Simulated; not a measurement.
The einsteinium ion Es98+, configuration 1s1.

Method: scalar-relativistic Kohn-Sham, PBE, spin-unpolarised, spherical densities, point nucleus; without spin polarisation the odd electron is poorly described; computed with a radial shooting solver on a logarithmic mesh with Libxc functionals.

Energy parts (eV):
| part | energy |
|---|---|
| total | -157509.13 |
| kinetic | 227806.53 |
| electron-nucleus | -385482.32 |
| Hartree | 1091.57 |
| exchange-correlation | -924.91 |

Orbitals (lengths in bohr, moments of r in powers of bohr; r(max) is where P^2 peaks):
orbital	occ.	eigenvalue (eV)	r(max)	<1/r>
1s	1	-156651.9	0.006987	143.1

The highest occupied level is 1s at -156652 eV. For comparison, the ionisation energy in NIST's Atomic Spectra Database is 156927 eV (theoretical). In exact Kohn-Sham theory the highest level is minus the ionisation energy, but local and semilocal functionals leave it too shallow, through self-interaction and a potential that decays too fast; potentials with the right tail come closer. The density falls to 0.001 e/bohr^3 at r = 0.09 bohr. Summed over all electrons, <r^2> = 0.0002062 bohr^2, which gives a Langevin (diamagnetic) susceptibility term of -0.000163 x 10^-6 cm^3/mol.

Beside tabulated values, note that scalar-relativistic runs lack spin-orbit coupling.

Run time: the run behind this took 0.02 s (wall time) on one thread (processor not recorded).
